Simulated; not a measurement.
`[NH2][Zn][CH2]O` + HBr → `[NH2][Zn][Br]` + CH₃OH  (ligand exchange at a Zn–C bond)

Gas-phase electronic energies from the program, PBE0-D4/def2-TZVP geometries. CCSD(T)/CBS adds triple-zeta CCSD(T) − MP2 to the extrapolated MP2 energy (def2 sets, frozen cores). This one scheme is used for every species. Functionals use def2-TZVPP. HSE06 is defined as in plane-wave codes. For Br outer-core shells are correlated without core-valence functions, which leaves a few kJ/mol of doubt a bond. Scalar relativity is left out up to krypton. Each species was taken in one conformer, which may not be the lowest.

Question: Is it downhill or uphill in electronic energy at CCSD(T)/CBS, and by how much? (Estimate.)

Answer: the program gave: Downhill: ΔE = -185.7 kJ/mol.

Question: What do these levels give: revPBE-D4, BLYP-D4, r2SCANh-D4, HSE06-D4, ωB97M-V, PBE, r2SCANh, LC-ωPBE, CCSD(T)/def2-SVP, HF/def2-TZVPP, HF/def2-QZVPP, SCS-MP2/def2-QZVPP? (An estimate is asked.)

Answer: The calculation gave: revPBE-D4 -166.6, BLYP-D4 -167.0, r2SCANh-D4 -184.6, HSE06-D4 -182.3, ωB97M-V -179.5, PBE -168.7, r2SCANh -185.0, LC-ωPBE -178.8, CCSD(T)/def2-SVP -186.0, HF/def2-TZVPP -224.7, HF/def2-QZVPP -225.9, SCS-MP2/def2-QZVPP -185.8 kJ/mol.

Largest T1 diagnostic among the species: 0.014.

From r2SCAN to r2SCAN0 (25 % exact exchange), in def2-TZVPP and without D4, ΔE moves by −9.8 kJ/mol. In def2-TZVPP, CCSD(T) changes the Hartree–Fock value by +46.4 kJ/mol (the triples alone add +5.1 kJ/mol) and MP2 by +46.5 kJ/mol.

Wall times of runs on species here (2 to 9 atoms): CCSD(T)/def2-SVP single point (2 runs), 0.45 to 0.55 s each on 2 threads; PBE0-D4/def2-TZVP vibrational analysis (4 runs), 3.5 to 88 s each on 2 to 4 threads. They ran on AMD EPYC 7R13 or Arm Neoverse V2 (where recorded). Some hosts were shared, so the times are rough. The program was a development build.
